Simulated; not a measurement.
Values are calculated unless marked as measured or tabulated.
Pm, 61 electrons, occupied as [Kr] 4d10 4f5 5p6 6s2 5d2 (not the ground configuration). Code: a radial shooting solver on a logarithmic mesh with Libxc functionals. Model: scalar-relativistic Kohn-Sham, exchange-only PBE, spin-polarised, spherical densities, finite nucleus; open shells are filled with parallel spins first (spin-orbit coupling, left out, can overturn this in heavy ions); Fermi nuclear charge, rms radius 4.962 fm.

Local quantities along the radius. ELF = 1/(1 + alpha^2) is the electron localisation function; alpha = (tau - tau_W)/tau_unif compares the Pauli kinetic energy density with that of the uniform gas (summed over spins). tau is taken from the large components.

r (bohr)     ELF    alpha
0.0008216  0.999  0.02391
0.001122   0.999  0.02408
0.001533   0.999  0.02499
0.002095   0.999  0.02694
0.002839   0.999  0.03034
0.003879   0.999  0.03637
0.005299   0.998  0.04704
0.007239   0.996  0.06710
0.00989    0.988   0.1085
0.01351    0.960   0.2039
0.01846    0.835   0.4450
0.02502    0.516   0.9685
0.03418    0.325    1.441
0.04669    0.492    1.017
0.06379    0.726   0.6140
0.08714    0.670   0.7021
0.119      0.362    1.328
0.1626     0.490    1.021
0.2204     0.746   0.5843
0.3011     0.499    1.003
0.4114     0.256    1.705
0.562      0.720   0.6236
0.7678     0.623   0.7779
1.049      0.267    1.658
1.433      0.416    1.185
1.942      0.454    1.096
2.653      0.240    1.780
3.625      0.345    1.378
4.952      0.622   0.7792
6.765      0.654   0.7280
9.242      0.444    1.119
12.63      0.098    3.039

On this mesh the ELF has minima near r = 0.034, 0.14, 0.35, 1.0, 2.7 bohr, which separate the shells, and maxima near 0.074 (0.74), 0.22 (0.75), 0.65 (0.74), 1.7 (0.50), 5.8 (0.67).

The calculation behind this took 0.32 s of wall time on one thread (processor not recorded).
